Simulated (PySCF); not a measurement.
diantimony (Sb2), singlet, geometry from GFN2-xTB (core potentials on Sb).

PySCF was given this input:
```python
from pyscf import gto, scf, dft
from pyscf.prop import polarizability

mol = gto.Mole()
mol.atom = '''
    Sb   -0.000000   -0.000000   -1.267152
    Sb    0.000000    0.000000    1.267152
'''
mol.basis = 'def2-svp'
mol.ecp = {'Sb': 'def2-svp'}
mol.charge = 0
mol.spin = 0
mol.verbose = 3
mol.build()

mf = dft.RKS(mol)
mf.xc = 'b3lyp'
mf.kernel()
alpha = mf.Polarizability().polarizability()[2, 2]
print('alpha_zz =', alpha)
```

Q: What does this run give for the HOMO energy, polarisability along z, Mulliken (on the basis functions themselves) charges in atom order, dipole moment, nuclear repulsion energy, HOMO-LUMO gap?

A: 
The HOMO energy is -6.24 eV. The polarisability along z comes out as 130.6 bohr³. The Mulliken (on the basis functions themselves) charges in atom order is Sb1 0.00, Sb2 0.00. The dipole moment is 0.00 D, the nuclear repulsion energy comes out as 110.4582 Eh and the HOMO-LUMO gap is 3.25 eV.
